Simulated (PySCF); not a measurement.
Rn³⁺ (radon, charge +3) across methods

[Xe] 4f14 5d10 6s2 6p3, high-spin 4S determinant. Calculation: PySCF 2.14, in aug-cc-pwCVTZ-DK3 with one added diffuse shell each of s, d, f type (12s10p9d6f1g, 138 functions); scalar relativity by spin-free X2C-1e.

```tsv
method	E (hartree)	mean ε 6s α (eV)	mean ε 6s β (eV)	mean ε 6p α (eV)	Σ⟨r²⟩ (bohr²)	⟨S²⟩
UHF	-23551.08023	-60.370	-52.483	-40.717	48.71	3.753
PBE0	-23557.40	-54.162	-50.550	-37.199	48.40	3.751
LDA	-23543.73	-51.923	-49.993	-35.850	48.39	3.751
r2SCAN	-23557.58	-52.647	-49.318	-36.267	48.39	3.752
PBE	-23557.79	-51.701	-49.407	-35.722	48.42	3.751
```

Spin-orbit coupling, which splits the p, d and f shells strongly at this Z, is absent. Spin-orbit coupling is strong in this species (close to jj coupling), so the high-spin LS determinant is a model state, not a physical level.
